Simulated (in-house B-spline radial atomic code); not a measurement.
Settings and results of a run for the einsteinium ion Es³⁺. Computed with a B-spline radial code for spherical atoms: Dirac-Kohn-Sham HSE06, spherical fractional occupations, Fermi nucleus of rms radius 5.85048 fm.

Command:
```bash
python run_scf.py task.json out
```
Settings (nuclear radius in fm, mass in u):
```
Z                99
configuration    [Rn] 5f10
hamiltonian      dirac
method           hse06
spin_polarised   False
nucleus          fermi
rms_radius       5.85048
atomic_mass      252.08298
speed_of_light   137.035999084
```

Output (hartree, bohr):
```
 radial grid: 77 intervals, B-splines of order 8, outer radius 51.8919 bohr

 iter        energy (Eh)    residual
    1      -33938.586599    2.23e+00
    2      -33951.192571    7.77e-01
    3      -33963.858422    1.76e-01
    4      -33964.513239    5.21e-02
    5      -33964.582342    3.23e-02
    6      -33964.594461    3.30e-03
    7      -33964.594468    1.71e-03
    8      -33964.594575    4.58e-04
    9      -33964.594582    1.06e-05
   10      -33964.594582    1.04e-06
   11      -33964.594582    7.07e-08

 total energy                    -33964.59458
 kinetic                           43397.7763
 electron-nucleus                 -89249.7498
 Hartree                           12433.0428
 exact exchange                     -131.3531
 exchange-correlation               -414.3108

 first-order corrections (not in the total)
   Gaunt                            55.1580
   retardation                      -5.7610
   frequency dependence             -1.4253
   self-energy                      47.0608
   Uehling                         -13.2356
   Wichmann-Kroll                    0.7609
   recoil                            0.0403

 orbital      occ     eigenvalue          <r>       <r^2>       <1/r>     <1/r^3>       <r^4>       r_max    small
 1s1/2      2.000     -5102.2222    0.0122031 0.000211542      140.55           - 1.31474e-07    0.007066  1.51e-01
 2s1/2      2.000      -983.2603    0.0503115  0.00307496      36.181           - 1.71286e-05     0.04325  3.62e-02
 2p1/2      2.000      -951.4185    0.0402638  0.00207864      36.214           - 9.53955e-06     0.03015  3.65e-02
 2p3/2      4.000      -747.4596     0.051488  0.00323444       24.82     46257.5 2.06206e-05     0.04002  2.98e-02
 3s1/2      2.000      -255.5636     0.131462   0.0199541     13.0439           - 0.000607635      0.1226  1.26e-02
 3p1/2      2.000      -240.7744     0.122895   0.0177674     12.9657           - 0.000507238      0.1129  1.26e-02
 3p3/2      4.000      -192.7730     0.142951   0.0237912     9.94334     11867.3 0.000887265      0.1323  1.06e-02
 3d3/2      4.000      -169.5594     0.122766   0.0176939     9.84141     2124.38 0.000551386      0.1012  1.05e-02
 3d5/2      6.000      -160.2814     0.128554   0.0192741     9.28161     1561.21 0.000643438      0.1062  1.00e-02
 4s1/2      2.000       -69.0603      0.28383   0.0911109     5.59384           -    0.011875      0.2719  4.69e-03
 4p1/2      2.000       -62.1792     0.280879   0.0899677     5.48793           -   0.0118468      0.2672  4.59e-03
 4p3/2      4.000       -49.1709     0.318933    0.115572     4.46151     3266.47   0.0193932      0.3037  3.85e-03
 4d3/2      4.000       -38.2956     0.312981    0.112837     4.28573     557.994   0.0194956      0.2905  3.63e-03
 4d5/2      6.000       -35.9693     0.323984    0.120675     4.08873     398.114   0.0222174      0.3007  3.46e-03
 5s1/2      2.000       -16.7891     0.579681    0.375782     2.52497           -    0.197197       0.555  1.60e-03
 5p1/2      2.000       -13.9435     0.597622    0.401203     2.41452           -    0.228675      0.5667  1.50e-03
 5p3/2      4.000       -10.6162     0.677273    0.514889      2.0259     824.651    0.377422      0.6394  1.23e-03
 4f5/2      6.000       -21.6422     0.307361     0.10985     3.84452     102.529   0.0209624      0.2517  3.11e-03
 4f7/2      8.000       -21.0022     0.312634    0.113496     3.77061     94.9726   0.0223005      0.2561  3.04e-03
 5d3/2      4.000        -6.4186     0.742259    0.625654     1.80703     120.419    0.587886      0.6781  1.01e-03
 5d5/2      6.000        -5.9197     0.769661    0.672684     1.72878     84.2713    0.681193      0.7011  9.50e-04
 6s1/2      2.000        -3.2868      1.26984     1.80129     1.06103           -     4.65319       1.164  3.95e-04
 6p1/2      2.000        -2.4045      1.39959     2.19907    0.950935           -     7.11955       1.255  3.24e-04
 6p3/2      4.000        -1.8471      1.63933     3.01507    0.786067     127.518     13.4263       1.458  2.34e-04
 5f5/2      4.286        -1.3011      1.07754     1.40186     1.22975     11.7712     3.93882      0.8342  5.15e-04
 5f7/2      5.714        -1.2308       1.1096     1.49112     1.19463     10.5651     4.51378      0.8513  4.90e-04
```

Time taken, with all properties: 18 s on 1 thread of Arm Neoverse N1, with other jobs on the host.

For the Dirac Hamiltonian the kinetic term is c α·p + (β - 1)c².

Caution: exact exchange at fractional occupations of open shells leaves self-interaction of up to several eV.
